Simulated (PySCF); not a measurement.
Ligand exchange on a metal centre used in film growth or etching (W OH-CH3). Gas-phase values, no solvent. One relaxed conformer stands for each flexible species; it need not be the lowest. In the def2 sets, heavy atoms carry core potentials. All members: neutral, multiplicity 1. Level: TPSSh-D3(BJ)/def2-TZVP // BP86-D3(BJ)/def2-SVP (PySCF), beside PBE-D3(BJ)/def2-TZVP // BP86-D3(BJ)/def2-SVP (PySCF) at the same geometries. 

```tsv
species	HOMO–LUMO gap, PBE (eV)	HOMO–LUMO gap, TPSSh-D3(BJ) (eV)
[W(CH3)6]	2.95	3.92
[W(OH)(CH3)5]	3.14	4.12
[W(OH)4(CH3)2]	3.29	4.26
[W(OH)5(CH3)]	3.38	withheld
[W(OH)3(CH3)3]	3.60	4.57
[W(OH)6]	3.65	4.71
```

Task: Fit y = a + b·x, y being the HOMO–LUMO gap at the first level, to the 5 complete rows by least squares, with x = the PBE value in eV. Give a, b and the rms residual, and predict the withheld value.

Result: Means of the 5 rows: x̄ = 3.326, ȳ = 4.316 eV. Σ(x − x̄)² = 0.35732 and Σ(x − x̄)(y − ȳ) = 0.38462, so b = 1.076 and a = ȳ − b·x̄ = 0.737 eV. The rms residual is 0.029 eV. At x = 3.38 the line gives 4.37 eV. The run for [W(OH)5(CH3)] gave 4.36 eV, so the line is off by 0.01 eV, within twice the rms residual.

Codes: PySCF.
